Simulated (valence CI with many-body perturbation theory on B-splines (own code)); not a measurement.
# Og13+: E2, M1 decay

Computed by relativistic CI+MBPT: five valence electrons over a frozen Dirac-Fock core [Rn] 5f14, a basis of 7 s, 7 p, 8 d, 6 f, 4 g, 1 h functions for each j, with the one-electron correlation potential Σ1 (screened to all orders), the two-electron term Σ2, the three-electron term Σ3, Breit, model QED; selected single and double excitations, second order for the rest (own B-spline code, finite nucleus).

No measured levels were compared; by estimate terms of the open shell hold to 2 to 4 % of their energy, and close levels can change places. Core correlation moves these levels by up to 19000 cm⁻¹, and in measured spectra 5 to 20 % of such shifts remained as error; rates that hang on mixing are uncertain with them. Among the levels kept, up to 490 cm⁻¹ of a level comes from second order outside the variational space, and about a tenth of that is noise between levels of different J, which matters for small intervals. Only levels of the ground parity were solved; by the run's estimate the other parity begins above the list, which can be wrong where configurations are misplaced. The start configuration was taken from a lighter ion of the sequence.

Lines 1 to 50 of 120 in falling wavelength, among levels below 304430 cm⁻¹, chosen from the decays that carry over 1 % of a level's rate. Wavelengths and rates use the calculated energies, so an error of 3000 cm⁻¹ moves a line at 24180 Å by 73 % and its rate by three times that or more. Electric multipoles are in the length gauge, E1 and E2 with the static RPA response of the core. S is in atomic units (e²a₀⁴ for E2 and M2, e²a₀⁶ for E3), for M1 in squared Bohr magnetons. Weak lines are less certain than strong ones. Lines between different terms over intervals too small for the method are left out, as are lines whose strength nearly cancels.

Levels are named by their leading jj configuration (3d3/2^4 stands for four electrons in 3d with j = 3/2), which in mixed levels can hold well under half, so a name can repeat and another be missing. Letters in brackets count levels of one name in rising energy.

```
λ vac (Å)                        Upper                        Lower  Type   A (s⁻¹)  S (a.u.)
    24180     (6d3/2^3 6d5/2^2) J=11/2  (6d3/2^3 6d5/2^2) J=7/2 [a]    E2  3.91e-07  3.46e-02
    23880      (6d3/2^3 6d5/2^2) J=9/2     (6d3/2^3 6d5/2^2) J=11/2    M1  6.23e-01  3.15e+00
    15700  (6d3/2^3 6d5/2^2) J=7/2 [b]  (6d3/2^3 6d5/2^2) J=5/2 [b]    M1  1.63e+00  1.87e+00
    12020      (6d3/2^3 6d5/2^2) J=9/2  (6d3/2^3 6d5/2^2) J=7/2 [a]    M1  5.87e+00  3.77e+00
    10710  (6d3/2^3 6d5/2^2) J=5/2 [b]  (6d3/2^3 6d5/2^2) J=3/2 [a]    M1  6.50e+00  1.77e+00
     8264      (6d3/2^3 6d5/2^2) J=1/2  (6d3/2^3 6d5/2^2) J=3/2 [a]    M1  4.11e+01  1.72e+00
     5813  (6d3/2^3 6d5/2^2) J=7/2 [b]  (6d3/2^3 6d5/2^2) J=7/2 [a]    M1  9.69e+00  5.64e-01
     5357  (6d3/2^2 6d5/2^3) J=1/2 [b]  (6d3/2^2 6d5/2^3) J=3/2 [a]    M1  7.44e+01  8.48e-01
     4858  (6d3/2^2 6d5/2^3) J=9/2 [c]  (6d3/2^2 6d5/2^3) J=9/2 [b]    M1  5.42e+01  2.30e+00
     4770  (6d3/2^3 6d5/2^2) J=3/2 [b]      (6d3/2^3 6d5/2^2) J=1/2    M1  9.42e+00  1.52e-01
     4215  (6d3/2^3 6d5/2^2) J=3/2 [b]  (6d3/2^3 6d5/2^2) J=5/2 [b]    M1  2.80e+01  3.10e-01
     3977  (6d3/2^3 6d5/2^2) J=5/2 [b]  (6d3/2^3 6d5/2^2) J=5/2 [a]    M1  1.29e+02  1.81e+00
     3935  (6d3/2^2 6d5/2^3) J=3/2 [c]  (6d3/2^2 6d5/2^3) J=1/2 [b]    M1  4.15e+01  3.75e-01
     3095  (6d3/2^2 6d5/2^3) J=3/2 [c]  (6d3/2^2 6d5/2^3) J=5/2 [c]    M1  1.01e+02  4.43e-01
     3024  (6d3/2^3 6d5/2^2) J=3/2 [b]  (6d3/2^3 6d5/2^2) J=3/2 [a]    M1  7.04e+01  2.89e-01
     2835  (6d3/2^2 6d5/2^3) J=1/2 [a]  (6d3/2^3 6d5/2^2) J=3/2 [b]    M1  3.46e+02  5.84e-01
     2555  (6d3/2^2 6d5/2^3) J=3/2 [a]  (6d3/2^3 6d5/2^2) J=3/2 [b]    M1  1.99e+02  4.92e-01
     2515  (6d3/2^2 6d5/2^3) J=5/2 [b]  (6d3/2^3 6d5/2^2) J=3/2 [b]    M1  2.38e+02  8.43e-01
     2082  (6d3/2^2 6d5/2^3) J=5/2 [d]  (6d3/2^2 6d5/2^3) J=5/2 [b]    M1  2.41e+02  4.84e-01
     2046  (6d3/2^3 6d5/2^2) J=3/2 [b]  (6d3/2^3 6d5/2^2) J=5/2 [a]    M1  6.01e+01  7.64e-02
     1976  (6d3/2^2 6d5/2^3) J=9/2 [a]  (6d3/2^3 6d5/2^2) J=7/2 [b]    M1  6.58e+02  1.88e+00
     1964  (6d3/2^2 6d5/2^3) J=5/2 [c]  (6d3/2^3 6d5/2^2) J=3/2 [b]    M1  1.49e+03  2.52e+00
     1906  (6d3/2^2 6d5/2^3) J=5/2 [a]  (6d3/2^3 6d5/2^2) J=3/2 [a]    M1  2.28e+02  3.52e-01
     1892  (6d3/2^2 6d5/2^3) J=7/2 [a]  (6d3/2^3 6d5/2^2) J=5/2 [b]    M1  1.13e+03  2.26e+00
     1853  (6d3/2^2 6d5/2^3) J=5/2 [a]  (6d3/2^3 6d5/2^2) J=7/2 [a]    M1  7.97e+02  1.13e+00
     1841  (6d3/2^3 6d5/2^2) J=5/2 [a]        (6d3/2^4 6d5/2) J=5/2    M1  5.58e+03  7.75e+00
     1806  (6d3/2^2 6d5/2^3) J=7/2 [a]      (6d3/2^3 6d5/2^2) J=9/2    M1  1.53e+03  2.68e+00
     1778  (6d3/2^2 6d5/2^3) J=1/2 [a]      (6d3/2^3 6d5/2^2) J=1/2    M1  2.65e+03  1.11e+00
     1751  (6d3/2^2 6d5/2^3) J=5/2 [b]  (6d3/2^3 6d5/2^2) J=7/2 [b]    M1  7.61e+02  9.08e-01
     1730  (6d3/2^2 6d5/2^3) J=1/2 [b]  (6d3/2^3 6d5/2^2) J=3/2 [b]    M1  1.42e+02  5.45e-02
     1709     (6d3/2^2 6d5/2^3) J=11/2      (6d3/2^3 6d5/2^2) J=9/2    M1  7.14e+02  1.59e+00
     1705  (6d3/2^2 6d5/2^3) J=5/2 [d]  (6d3/2^2 6d5/2^3) J=7/2 [a]    M1  5.23e+02  5.76e-01
     1692    (6d3/2 6d5/2^4) J=7/2 [a]  (6d3/2^2 6d5/2^3) J=5/2 [c]    M1  1.10e+03  1.58e+00
     1681  (6d3/2^2 6d5/2^3) J=9/2 [a]      (6d3/2^3 6d5/2^2) J=9/2    M1  4.96e+01  8.73e-02
     1664  (6d3/2^2 6d5/2^3) J=3/2 [a]      (6d3/2^3 6d5/2^2) J=1/2    M1  5.30e+02  3.62e-01
     1640    (6d3/2 6d5/2^4) J=3/2 [a]  (6d3/2^2 6d5/2^3) J=5/2 [c]    M1  1.21e+03  7.92e-01
     1635    (6d3/2 6d5/2^4) J=5/2 [a]  (6d3/2^2 6d5/2^3) J=3/2 [a]    M1  1.40e+03  1.36e+00
     1632    (6d3/2 6d5/2^4) J=7/2 [a]  (6d3/2^2 6d5/2^3) J=9/2 [b]    M1  9.94e+02  1.28e+00
     1595     (6d3/2^2 6d5/2^3) J=11/2     (6d3/2^3 6d5/2^2) J=11/2    M1  4.08e+03  7.35e+00
     1591  (6d3/2^2 6d5/2^3) J=3/2 [a]  (6d3/2^3 6d5/2^2) J=5/2 [b]    M1  2.30e+03  1.37e+00
     1575  (6d3/2^2 6d5/2^3) J=5/2 [b]  (6d3/2^3 6d5/2^2) J=5/2 [b]    M1  2.59e+03  2.25e+00
     1570  (6d3/2^2 6d5/2^3) J=9/2 [a]     (6d3/2^3 6d5/2^2) J=11/2    M1  1.55e+03  2.23e+00
     1570  (6d3/2^2 6d5/2^3) J=7/2 [a]  (6d3/2^3 6d5/2^2) J=7/2 [a]    M1  2.54e+03  2.92e+00
     1513  (6d3/2^2 6d5/2^3) J=9/2 [b]  (6d3/2^3 6d5/2^2) J=7/2 [b]    M1  7.27e+02  9.35e-01
     1503  (6d3/2^2 6d5/2^3) J=7/2 [b]  (6d3/2^3 6d5/2^2) J=7/2 [b]    M1  6.75e+02  6.79e-01
     1475  (6d3/2^2 6d5/2^3) J=9/2 [a]  (6d3/2^3 6d5/2^2) J=7/2 [a]    M1  2.41e+03  2.87e+00
     1465  (6d3/2^2 6d5/2^3) J=5/2 [c]  (6d3/2^3 6d5/2^2) J=7/2 [b]    M1  2.35e+03  1.64e+00
     1465  (6d3/2^2 6d5/2^3) J=5/2 [a]  (6d3/2^3 6d5/2^2) J=5/2 [a]    M1  1.19e+04  8.30e+00
     1463  (6d3/2^2 6d5/2^3) J=1/2 [a]  (6d3/2^3 6d5/2^2) J=3/2 [a]    M1  5.61e+03  1.30e+00
     1462  (6d3/2^2 6d5/2^3) J=5/2 [d]  (6d3/2^2 6d5/2^3) J=5/2 [a]    M1  2.90e+02  2.02e-01
```

The calculation behind this needed 7.7 min of wall time on one thread of Intel Xeon 6975P-C (Granite Rapids). The host was shared, so the time is rough.
